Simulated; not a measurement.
Reactions of C₃H₅Cl (`C=CCCl`).

Program: an electronic-structure code. Geometries: PBE0-D4/def2-TZVP. ΔE: electronic, gas phase. CCSD(T)/CBS adds triple-zeta CCSD(T) − MP2 to the extrapolated MP2 energy (def2 sets, frozen cores). This one scheme is used for every species, atoms too. Functionals use def2-TZVPP. B3LYP here is the variant with VWN-RPA as its local correlation; programs differ in this. Open shells (•) are unrestricted, without spin–orbit coupling. Spin–orbit coupling would lower the free atoms: a little for C, Cl. Elements past krypton have def2 core potentials. Bonds to Ge, Se, Te are less sure, by a few kJ/mol each and by 10 to 20 or more in all where they break to atoms, as the def2 sets lack core-valence functions. Scalar relativity is left out up to krypton. One conformer a species, not always the lowest.

```csv
reaction,B3LYP-D4 (kJ/mol),CCSD(T)/CBS(def2) (kJ/mol)
`C=CCCl` + `[SiH3][TeH]` → `[SiH3][Te]CCl` + ethylene,23,18
`C=CCCl` + `CC[SeH]` → `C=C[Se]CC` + `CCl`,1,2
`C=CCCl` → 3 C• + Cl• + 5 H•,3509,3506
`C=CCCl` + `[OH][AlH2]` → `C=C[O][AlH2]` + `CCl`,27,39
`C=CCCl` + silanol → `C=CCO[SiH3]` + HCl,24,27
`C=CCCl` → `C=CCl` + `[CH2]` (triplet),431,440
`C=CCCl` + `OCF` → `C=CCOCF` + HCl,15,16
`C=CCCl` + `[CH3][GeH3]` → `[CH3][GeH2][CH2]Cl` + ethylene,-6,-11
```

Largest T1 diagnostic: 0.013, for `C=C[O][AlH2]`.

Wall times of runs on species here: PBE0-D4/def2-TZVP vibrational analysis (15 runs), 1.5 s to 3.1 min each. They ran on 2 to 4 threads of various AMD EPYC, Arm Neoverse and Intel Xeon processors (where recorded). Some shared hosts; development build.
